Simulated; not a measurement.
## A rate constant, worked out

An elementary step of SiNH5F2, closed shell (SiH₂F₂ ([F][SiH2][F]) + NH₃ → SiNH₃F₂ ([NH2][SiH]([F])[F]) + H₂; Si–H, H–N broken or loosened, Si–N, H–H formed or tightened). The start structure is the complex of the reactants, bound by 0.26 eV, and the electronic barrier above it is 1.864 eV by CCSD(T) at an estimated basis limit (MP2 extrapolated from triple and quadruple zeta, plus CCSD(T) − MP2 in triple zeta). Computed with an electronic-structure code (basis: def2-TZVPP and def2-QZVPP); correlated methods freeze the cores. Extrapolation: Hartree–Fock as exp(−7.88 √X), correlation as X^−2.97. Harmonic wavenumbers at PBE0-D4/def2-TZVP, in cm⁻¹:

Start: 113, 139, 188, 205, 345, 477, 515, 693, 816, 845, 934, 973, 1019, 1160, 1653, 1660, 2247, 2262, 3492, 3622, 3624.

Saddle: 1430i, 153, 259, 295, 409, 575, 654, 719, 797, 806, 854, 919, 971, 1106, 1492, 1586, 1641, 1928, 2276, 3510, 3612.

Question: Work out the transition-state-theory rate constant at 500 K from these numbers alone (harmonic vibrations; rotation, path degeneracy and anharmonicity left out), and the Wigner tunnelling factor. Use 1 cm⁻¹ = 1.2398 × 10⁻⁴ eV and k_B = 8.617 × 10⁻⁵ eV/K.

Answer: Zero-point energies, half the sums: start 26982/2 cm⁻¹ = 1.6727 eV; saddle, real modes only, 24562/2 cm⁻¹ = 1.5226 eV.
Barrier with zero-point energy: 1.864 + 1.5226 − 1.6727 = 1.7139 eV.
k_BT = 0.04309 eV, so the barrier is 39.78 k_BT.
Vibrational partition functions from the zero-point level, ln q = −Σ ln(1 − exp(−hν/k_BT)): start 5.668, saddle 3.633.
k = (k_BT/h) exp(ln q‡ − ln q) exp(−E0/k_BT), with log₁₀(k_BT/h in s⁻¹) = 13.02: log₁₀ k = 13.02 + (-2.035 − 39.78)/2.3026 = -5.14, so k ≈ 7 × 10^(-6) s⁻¹.
Wigner factor: 1 + (hν‡/k_BT)²/24 = 1 + (4.11)²/24 = 1.71, too large for this simple formula to be trusted. A change of 1 kcal/mol (0.043 eV) in the barrier would change k by a factor of 2.7 at this temperature.

T1 diagnostic: at most 0.012.

Labels in which every atom is bracketed show which atoms are joined, not bond orders.

For scale, one of the runs: CCSD(T)/def2-TZVPP, 205 basis functions, launched by `dft run in.yaml --threads 4 --pin off --events-out ev --progress --plain --max-ram 9574MiB`. The run took 19 s on 4 CPU threads of an AMD EPYC 9R45 (shared host), with 2.8 GiB of host memory at its peak.
